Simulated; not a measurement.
Reactions of `[O]=[V]([OH])([OH])[Cl]`.

Calculated with an electronic-structure code (gas phase, PBE0-D4/def2-TZVP geometries, no zero-point term in ΔE). CCSD(T)/CBS is the MP2 limit (def2-TZVPP, def2-QZVPP) plus CCSD(T) − MP2 in def2-TZVPP, frozen cores. This one scheme is used for every species. DFT in def2-TZVPP. B3LYP here is the variant with VWN-RPA as its local correlation; programs differ in this. For V outer-core shells are correlated without core-valence functions, which leaves a few kJ/mol of doubt a bond. Scalar relativity is left out up to krypton. Each species was taken in one conformer, which may not be the lowest.

```json
{"reaction": "`[O]=[V]([OH])([OH])[Cl]` + NH₃ → `[NH2][V](=[O])([OH])[OH]` + HCl", "B3LYP-D4 (kJ/mol)": "91", "CCSD/CBS(def2) (kJ/mol)": "84", "B2PLYP (kJ/mol)": "99", "r2SCAN-D4 (kJ/mol)": "96", "CCSD(T)/CBS(def2) (kJ/mol)": "88"}
{"reaction": "`[O]=[V]([OH])([OH])[Cl]` + NH₃ → `[NH2][V](=[O])([OH])[Cl]` + H₂O", "B3LYP-D4 (kJ/mol)": "44", "CCSD/CBS(def2) (kJ/mol)": "36", "B2PLYP (kJ/mol)": "43", "r2SCAN-D4 (kJ/mol)": "49", "CCSD(T)/CBS(def2) (kJ/mol)": "37"}
{"reaction": "`[O]=[V]([OH])([OH])[Cl]` + HCl → `[O]=[V]([OH])([Cl])[Cl]` + H₂O", "B3LYP-D4 (kJ/mol)": "-17", "CCSD/CBS(def2) (kJ/mol)": "-17", "B2PLYP (kJ/mol)": "-26", "r2SCAN-D4 (kJ/mol)": "-17", "CCSD(T)/CBS(def2) (kJ/mol)": "-20"}
{"reaction": "`[O]=[V]([OH])([OH])[Cl]` + H₂O → `[O]=[V]([OH])([OH])[OH]` + HCl", "B3LYP-D4 (kJ/mol)": "26", "CCSD/CBS(def2) (kJ/mol)": "25", "B2PLYP (kJ/mol)": "34", "r2SCAN-D4 (kJ/mol)": "27", "CCSD(T)/CBS(def2) (kJ/mol)": "29"}
{"reaction": "`[O]=[V]([OH])([OH])[Cl]` + H–F → `[O]=[V]([OH])([OH])[F]` + HCl", "B3LYP-D4 (kJ/mol)": "-8", "CCSD/CBS(def2) (kJ/mol)": "-2", "B2PLYP (kJ/mol)": "1", "r2SCAN-D4 (kJ/mol)": "-10", "CCSD(T)/CBS(def2) (kJ/mol)": "3"}
{"reaction": "`[O]=[V]([OH])([OH])[Cl]` + CH₄ → `[CH3][V](=[O])([OH])[OH]` + HCl", "B3LYP-D4 (kJ/mol)": "180", "CCSD/CBS(def2) (kJ/mol)": "155", "B2PLYP (kJ/mol)": "194", "r2SCAN-D4 (kJ/mol)": "189", "CCSD(T)/CBS(def2) (kJ/mol)": "168"}
{"reaction": "`[O]=[V]([OH])([OH])[Cl]` + CH₃OH → `C[O][V](=[O])([OH])[OH]` + HCl", "B3LYP-D4 (kJ/mol)": "18", "CCSD/CBS(def2) (kJ/mol)": "17", "B2PLYP (kJ/mol)": "25", "r2SCAN-D4 (kJ/mol)": "19", "CCSD(T)/CBS(def2) (kJ/mol)": "17"}
```

Largest T1 diagnostic: 0.033, for `[NH2][V](=[O])([OH])[OH]`, so its coupled-cluster energy is less sure.

Wall-clock times of runs on species here (2 to 11 atoms): PBE0-D4/def2-TZVPP single point (14 runs), 0.15 to 5.5 s each on 2 to 4 threads, plus one NVIDIA H100 GPU for one of the runs; r2SCAN-D4/def2-TZVPP single point (14 runs), 0.45 to 7 s each on 2 to 4 threads, plus one NVIDIA H100 GPU for one of the runs; MP2/def2-QZVPP single point (7 runs), 12 to 27 s each on 4 threads; PBE0-D4/def2-TZVP vibrational analysis (14 runs), 0.8 s to 2.9 min each on 2 to 4 threads, plus one NVIDIA H100 GPU for one of the runs. They ran on various AMD EPYC, Arm Neoverse and Intel Xeon processors (where recorded). Some hosts and some GPUs were shared with other jobs. The program was a development build.
